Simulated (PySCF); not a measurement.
H5InO2S, neutral, multiplicity 1. Atoms are numbered in the order given.

```xyz
9

In    -0.6423    -0.2628     0.0000
H     -1.4039    -1.8026     0.0000
O     -0.3262     0.9612     1.5915
H     -0.6852     0.6251     2.4235
O     -0.3262     0.9612    -1.5915
H     -0.6852     0.6251    -2.4235
S      2.2418    -0.2011     0.0000
H      1.7990     0.6345     0.9825
H      1.7990     0.6345    -0.9825
```
Charge 0, spin multiplicity 1.

Geometry optimised at B3LYP-D3(BJ)/def2-SVP. The structure was generated by enumeration; whether it is a known compound was not checked. The def2 effective core potentials stand for the cores of In; spin–orbit coupling is left out. Other conformers were not sampled.

All values below come from PBE/def2-TZVP in PySCF.

Symmetry labels are those of the subgroup Cs that the program uses (full group Cs).

Computed valence orbital energies around the gap with their symmetry:
| orbital | symmetry | energy (eV) |
|---|---|---|
| HOMO−7 | A" | -10.04 |
| HOMO−6 | A' | -9.71 |
| HOMO−5 | A' | -9.26 |
| HOMO−4 | A' | -7.47 |
| HOMO−3 | A" | -7.24 |
| HOMO−2 | A' | -6.94 |
| HOMO−1 | A" | -6.36 |
| HOMO | A' | -6.32 |
| LUMO | A' | -1.61 |
| LUMO+1 | A' | -1.11 |
| LUMO+2 | A" | -0.73 |
| LUMO+3 | A" | -0.58 |
